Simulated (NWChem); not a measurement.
System meant: C₂H₆Al₂Cl₄; SMILES of its parts [CH3][Al]([Cl])[Cl].[Cl][Al]([CH3])[Cl]

Input file for NWChem:

```
start job
memory heap 200 mb stack 900 mb global 1100 mb
geometry units angstroms noautoz
  Al     0.000034     1.276568     0.000012
  Al     0.000035    -1.277160     0.000012
  C     -0.171481    -0.000293     1.658781
  H      0.355644     0.846818     2.141830
  H      0.356433    -0.846987     2.141706
  H     -1.213472    -0.000700     2.009940
  Cl     1.812118     2.349766     0.085376
  Cl    -1.812207     2.349488    -0.085376
  C      0.171766    -0.000292    -1.658728
  H     -0.356067    -0.846987    -2.141739
  H      1.213815    -0.000700    -2.009719
  H     -0.355277     0.846820    -2.141863
  Cl     1.812087    -2.350440     0.085235
  Cl    -1.812173    -2.350161    -0.085237
end
basis spherical
  Al library def2-svp
  C library def2-svp
  H library def2-svp
  Cl library def2-svp
end
dft
  odft
  mult 2
  xc b3lyp
  iterations 150
  mulliken
end
task dft energy
```

End of the output:

```
 ==============================================================================
                                 internuclear angles
 ------------------------------------------------------------------------------
        center 1       |       center 2       |       center 3       |  degrees
 ------------------------------------------------------------------------------
    1 Al               |   3 C                |   2 Al               |    74.88
    2 Al               |   1 Al               |   7 Cl               |   120.61
    2 Al               |   1 Al               |   8 Cl               |   120.60
    1 Al               |   9 C                |   2 Al               |    74.88
    3 C                |   1 Al               |   7 Cl               |   110.35
    3 C                |   1 Al               |   8 Cl               |   105.74
    3 C                |   1 Al               |   9 C                |   105.12
    7 Cl               |   1 Al               |   8 Cl               |   118.79
    7 Cl               |   1 Al               |   9 C                |   105.74
    8 Cl               |   1 Al               |   9 C                |   110.35
    2 Al               |   3 C                |   1 Al               |    74.88
    2 Al               |   9 C                |   1 Al               |    74.88
    1 Al               |   2 Al               |  13 Cl               |   120.61
    1 Al               |   2 Al               |  14 Cl               |   120.60
    3 C                |   2 Al               |   9 C                |   105.12
    3 C                |   2 Al               |  13 Cl               |   110.35
    3 C                |   2 Al               |  14 Cl               |   105.74
    9 C                |   2 Al               |  13 Cl               |   105.74
    9 C                |   2 Al               |  14 Cl               |   110.36
   13 Cl               |   2 Al               |  14 Cl               |   118.79
    1 Al               |   3 C                |   2 Al               |    74.88
    1 Al               |   3 C                |   4 H                |    80.84
    1 Al               |   3 C                |   5 H                |   140.31
    1 Al               |   3 C                |   6 H                |   109.26
    2 Al               |   3 C                |   4 H                |   140.35
    2 Al               |   3 C                |   5 H                |    80.84
    2 Al               |   3 C                |   6 H                |   109.23
    4 H                |   3 C                |   5 H                |    99.64
    4 H                |   3 C                |   6 H                |   108.16
    5 H                |   3 C                |   6 H                |   108.17
    1 Al               |   9 C                |   2 Al               |    74.88
    1 Al               |   9 C                |  10 H                |   140.31
    1 Al               |   9 C                |  11 H                |   109.26
    1 Al               |   9 C                |  12 H                |    80.84
    2 Al               |   9 C                |  10 H                |    80.84
    2 Al               |   9 C                |  11 H                |   109.23
    2 Al               |   9 C                |  12 H                |   140.35
   10 H                |   9 C                |  11 H                |   108.17
   10 H                |   9 C                |  12 H                |    99.64
   11 H                |   9 C                |  12 H                |   108.16
 ------------------------------------------------------------------------------
                            number of included internuclear angles:         40
 ==============================================================================

 Summary of "ao basis" -> "" (spherical)
 ------------------------------------------------------------------------------
       Tag                 Description            Shells   Functions and Types
 ---------------- ------------------------------  ------  ---------------------
 Al                         def2-svp                 8       18   4s3p1d
 C                          def2-svp                 6       14   3s2p1d
 H                          def2-svp                 3        5   2s1p
 Cl                         def2-svp                 8       18   4s3p1d

                                 NWChem DFT Module
                                 -----------------

 Summary of "ao basis" -> "ao basis" (spherical)
 ------------------------------------------------------------------------------
       Tag                 Description            Shells   Functions and Types
 ---------------- ------------------------------  ------  ---------------------
 Al                         def2-svp                 8       18   4s3p1d
 C                          def2-svp                 6       14   3s2p1d
 H                          def2-svp                 3        5   2s1p
 Cl                         def2-svp                 8       18   4s3p1d

  number of electrons :                  112
  multiplicity        :                    2
 ------------------------------------------------------------------------
  no. of electrons and multiplicity not compatible                 112
 ------------------------------------------------------------------------
 ------------------------------------------------------------------------
  current input line :
    32: task dft energy
 ------------------------------------------------------------------------
 ------------------------------------------------------------------------
 There is an error in the input file
 ------------------------------------------------------------------------
 For more information see the NWChem manual at https://nwchemgit.github.io

0: no. of electrons and multiplicity not compatible:Received an Error in Communication
```

**Question.** Find the fault in this run and fix the input.

**Answer.** The input was rejected before any calculation. Cause: the multiplicity doesn't fit the number of electrons (an even count wants an odd multiplicity, and the reverse). This input runs:
```
start job
memory heap 200 mb stack 900 mb global 1100 mb
geometry units angstroms noautoz
  Al     0.000034     1.276568     0.000012
  Al     0.000035    -1.277160     0.000012
  C     -0.171481    -0.000293     1.658781
  H      0.355644     0.846818     2.141830
  H      0.356433    -0.846987     2.141706
  H     -1.213472    -0.000700     2.009940
  Cl     1.812118     2.349766     0.085376
  Cl    -1.812207     2.349488    -0.085376
  C      0.171766    -0.000292    -1.658728
  H     -0.356067    -0.846987    -2.141739
  H      1.213815    -0.000700    -2.009719
  H     -0.355277     0.846820    -2.141863
  Cl     1.812087    -2.350440     0.085235
  Cl    -1.812173    -2.350161    -0.085237
end
basis spherical
  * library def2-svp
end
dft
  xc b3lyp
  iterations 150
  mulliken
end
task dft energy
```
It converges to -2405.11180 Ha (B3LYP/def2-SVP).
